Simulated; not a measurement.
Polarisabilities and homonuclear dispersion coefficients (atomic units). Method: scalar-relativistic Kohn-Sham, exchange-only LDA, spin-polarised, spherical densities, finite nucleus; open shells are filled with parallel spins first (spin-orbit coupling, left out, can overturn this in heavy ions); Fermi nuclear charge, rms radius of each element as measured or else 0.836 A^(1/3) + 0.57 fm; computed with a radial shooting solver on a logarithmic mesh with Libxc functionals. Response by self-consistent Sternheimer equations with the Hartree and adiabatic exchange-only LDA kernel, the relativistic mass of each level held fixed and spin-orbit coupling left out. For heavy and open-shell atoms this level of theory can miss by tens of per cent. "Uncoupled" leaves out the induced potential. Quadrupole and octupole values are given only where no p, d or f shell is open.

species      configuration  alpha1 (bohr^3)  alpha1, uncoupled  alpha2 (bohr^5)  alpha3 (bohr^7)     C6     C8  recommended alpha1
Pd               [Kr] 4d10            35.02              58.74            873.6             9033  255.8  12300       26.14 +/- 0.1
N3+               [He] 2s2            2.094              3.987            1.531            3.271  2.061  11.70                   -
Rn                    [Rn]            38.18              65.27            350.0             7062  477.7  22400            35 +/- 2
F             [He] 2s2 2p5            4.563              5.337                -                -  12.48      -       3.74 +/- 0.08
Ir+      [Xe] 4f14 5d7 6s1            24.84              44.92                -                -  205.0      -                   -
Md3+             [Rn] 5f12            6.690              14.88                -                -  46.72      -                   -
Ag2+              [Kr] 4d9            6.521              10.01                -                -  34.15      -                   -
Sc            [Ar] 3d1 4s2            127.0              252.5                -                -   1596      -           97 +/- 10

Recommended values: Schwerdtfeger and Nagle, table of static dipole polarisabilities (2023 update), measured or computed.

Timing: 8 timed runs behind this took 0.12 to 3.6 s of wall time each (median 1.3 s), on one thread (processor not recorded).
